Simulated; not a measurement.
Values are calculated unless marked as measured or tabulated.
All-electron atom: Mc6+ in [Rn] 5f13 6d10 (not the ground configuration).

Level of theory: non-relativistic Kohn-Sham, PBE, spin-polarised, spherical densities, point nucleus; open shells are filled with parallel spins first (spin-orbit coupling, left out, can overturn this in heavy ions); relativity is left out, which matters for an element this heavy (a radial shooting solver on a logarithmic mesh with Libxc functionals).

Energy parts (eV):
| part | energy |
|---|---|
| total | -1185803.11 |
| kinetic | 1185620.02 |
| electron-nucleus | -2799989.96 |
| Hartree | 445518.70 |
| exchange-correlation | -16951.86 |

Orbitals (lengths in bohr, moments of r in powers of bohr; <r^-3> diverges for s and p1/2; r(max) is where P^2 peaks):
| orbital | occ. | eigenvalue (eV) | r(max) | <r^4> | <r^-3> |
|---|---|---|---|---|---|
| 1s up | 1 | -159746.0 | 0.008725 | 1.332e-07 | - |
| 1s down | 1 | -159746.0 | 0.008725 | 1.332e-07 | - |
| 2s up | 1 | -29070.32 | 0.04693 | 0.00002012 | - |
| 2s down | 1 | -29070.27 | 0.04693 | 0.00002012 | - |
| 2p up | 3 | -28330.68 | 0.03622 | 0.00001232 | 56420 |
| 2p down | 3 | -28330.65 | 0.03622 | 0.00001232 | 56420 |
| 3s up | 1 | -7971.223 | 0.1251 | 0.0006044 | - |
| 3s down | 1 | -7970.792 | 0.1251 | 0.0006045 | - |
| 3p up | 3 | -7591.406 | 0.1167 | 0.0005130 | 13380 |
| 3p down | 3 | -7591.004 | 0.1167 | 0.0005130 | 13380 |
| 3d up | 5 | -6881.054 | 0.09016 | 0.0003130 | 2492 |
| 3d down | 5 | -6880.747 | 0.09016 | 0.0003130 | 2492 |
| 4s up | 1 | -2347.598 | 0.2653 | 0.009984 | - |
| 4s down | 1 | -2347.416 | 0.2653 | 0.009980 | - |
| 4p up | 3 | -2158.823 | 0.2606 | 0.009820 | 3841 |
| 4p down | 3 | -2158.636 | 0.2606 | 0.009816 | 3841 |
| 4d up | 5 | -1803.532 | 0.2464 | 0.009158 | 675.8 |
| 4d down | 5 | -1803.325 | 0.2464 | 0.009154 | 675.8 |
| 4f up | 7 | -1302.235 | 0.2011 | 0.007166 | 193.9 |
| 4f down | 7 | -1301.919 | 0.2011 | 0.007163 | 193.9 |
| 5s up | 1 | -653.9101 | 0.5152 | 0.1350 | - |
| 5s down | 1 | -652.9082 | 0.5151 | 0.1350 | - |
| 5p up | 3 | -569.6817 | 0.5218 | 0.1493 | 1115 |
| 5p down | 3 | -568.6804 | 0.5217 | 0.1493 | 1115 |
| 5d up | 5 | -415.7052 | 0.5349 | 0.1875 | 178.2 |
| 5d down | 5 | -414.7118 | 0.5348 | 0.1877 | 178.2 |
| 5f up | 7 | -215.5474 | 0.5588 | 0.3152 | 40.79 |
| 5f down | 6 | -214.6000 | 0.5588 | 0.3165 | 40.76 |
| 6s up | 1 | -172.0363 | 1.011 | 2.208 | - |
| 6s down | 1 | -171.7293 | 1.012 | 2.217 | - |
| 6p up | 3 | -141.8822 | 1.062 | 2.898 | 249.3 |
| 6p down | 3 | -141.6341 | 1.063 | 2.911 | 248.2 |
| 6d up | 5 | -91.9705 | 1.203 | 5.835 | 30.94 |
| 6d down | 5 | -91.8287 | 1.205 | 5.864 | 30.80 |

The highest occupied level is 6d down at -91.829 eV. Summed over all electrons, <r^2> = 45.89 bohr^2, which gives a Langevin (diamagnetic) susceptibility term of -36.3 x 10^-6 cm^3/mol. The density falls to 0.001 e/bohr^3 at r = 2.95 bohr. The spin density at the nucleus is 0.050 e/bohr^3 (1s 0.000, 2s -0.263, 3s -0.266, 4s -0.416, 5s -0.126, 6s 1.122). Spin moment in Bohr magnetons: 1. The electron density at the nucleus is 1.106e+06 e/bohr^3. Virial ratio -V/T = 2.00015.

Timing: the calculation behind this took 0.24 s of wall time on one thread (processor not recorded).
